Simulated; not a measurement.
Species: Ra. Configuration: [Rn] 7s2. Method: scalar-relativistic Kohn-Sham, LDA (Slater exchange, Perdew-Wang correlation), spin-unpolarised, spherical densities, finite nucleus; Fermi nuclear charge, rms radius 5.7211 fm; computed with a radial shooting solver on a logarithmic mesh with Libxc functionals.

Radial electron density D(r) = 4 pi r^2 rho(r):

r (bohr)  D(r) (e/bohr)
0.00218           46.92
0.002579          56.53
0.003051          67.23
0.003609          78.73
0.00427           90.56
0.005051          102.0
0.005975          112.1
0.007068          120.0
0.008294          124.4
0.009811          125.2
0.01161           122.4
0.01373           117.3
0.01624           112.3
0.01921           110.8
0.02273           115.8
0.02688           128.6
0.0318            146.4
0.03762           162.9
0.0445            170.5
0.05264           164.8
0.06227           149.5
0.07367           136.3
0.08714           136.7
0.1031            150.5
0.1219            162.1
0.1442            154.0
0.1706            126.4
0.2019            101.1
0.2388            97.88
0.2825            110.0
0.3341            112.3
0.3953            92.46
0.4676            63.20
0.5531            43.08
0.6543            35.59
0.774             31.85
0.9156            25.42
1.083             17.63
1.281             11.85
1.516             8.671
1.779             6.720
2.104             4.786
2.489             2.998
2.944             1.730
3.483             1.050
4.12             0.7249
4.873            0.5144
5.765            0.3226
6.819            0.1630
8.067           0.06293
9.543           0.01787
11.29          0.003605
13.35         0.0004978

D(r) has 4 maxima, at r = 0.00935, 0.0452, 0.126, 0.313 bohr, and minima at 0.0185, 0.0798, 0.224 bohr, inside which lie 1.85, 10.90, 30.09 electrons.

The calculation behind this took 3.4 s of wall time on one thread (processor not recorded).
